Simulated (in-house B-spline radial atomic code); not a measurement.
Checks on a self-consistent run for Fr2+, [Xe] 4f14 5d10 6s1 (6p1/2)1 (6p3/2)4 (10d5/2)1. Method: Dirac-Hartree-Fock, average of the jj configuration, Fermi nucleus of rms radius 5.6951 fm. Calculated with a radial B-spline atomic code at the basis-set limit.

```
orbital  q       ε (Eh)      <1/r>         <r²>  small-component weight
  1s1/2  2  -3743.51200    111.259  0.000305665                 0.11186
  2s1/2  2   -691.52835    27.8219    0.0045421                0.026103
  2p1/2  2   -664.52135    27.7312   0.00317341                0.026179
  2p3/2  4   -557.47380    21.3535   0.00434265                0.022617
  3s1/2  2   -174.23825    10.1848    0.0293184               0.0088962
  3p1/2  2   -162.04747    10.0808    0.0265528                0.008832
  3p3/2  4   -137.48082    8.41051    0.0327278                0.007805
  3d3/2  4   -117.96473    8.29245    0.0248285                 0.00766
  3d5/2  6   -112.88862    7.93624    0.0264898               0.0073908
  4s1/2  2    -44.52786    4.33337      0.13816               0.0031218
  4p1/2  2    -39.09920    4.22222     0.139155               0.0030236
  4p3/2  4    -32.80629    3.66902     0.167043               0.0026596
  4d3/2  4    -24.02979    3.47563     0.169893                0.002445
  4d5/2  6    -22.84890     3.3516     0.179279               0.0023461
  4f5/2  6    -11.32314    3.04484     0.182532               0.0019824
  4f7/2  8    -11.03689     2.9981     0.187586               0.0019419
  5s1/2  2    -10.24261    1.84033     0.639805              0.00089012
  5p1/2  2     -8.16353    1.73002     0.709861              0.00080826
  5p3/2  4     -6.82229    1.53789     0.849186               0.0006965
  5d3/2  4     -3.68480    1.30579      1.14985              0.00052305
  5d5/2  6     -3.49549    1.25738      1.22782              0.00049196
  6s1/2  1     -2.30070   0.755407      3.33576              0.00019825
  6p1/2  1     -1.66224   0.670034      4.16472              0.00015931
  6p3/2  4     -1.41503   0.592128      5.11308               0.0001269
 10d5/2  1     -0.09139  0.0584883      631.112              3.7917e-06
```

Electron-electron repulsion V_ee = 8706.9699 hartree.

Task: What total energy follows from the eigenvalues?

Result: The eigenvalues count the repulsion twice, so E = Σqε - V_ee = -15598.158 - 8706.970 = -24305.128 hartree; the run printed -24305.128.

Task: Does the Dirac virial theorem hold?

Result: For a point nucleus E = -2c²Σq·w, with w the small-component weight. Here Σq·w = 0.64672 and c = 137.0360, so the ratio E/(-2c²Σq·w) is 1.000647; the finite nucleus accounts for the departure from 1.

Task: What diamagnetic shielding (Lamb formula) and susceptibility (Langevin formula) do the radii give?

Result: σ = (α²/3)Σq<1/r> = 711.964/(3·137.036²) = 12638 ppm, and χ = -0.79199×10⁻⁶·Σq<r²> = -541.1×10⁻⁶ cm³/mol with Σq<r²> = 683.24 bohr². Both are non-relativistic formulas without the paramagnetism of open shells; for so heavy an element the full relativistic shielding is larger by tens of per cent and can be twice as large.

Timing: the calculation behind this took 3.4 s (wall time) on one thread (processor not recorded).
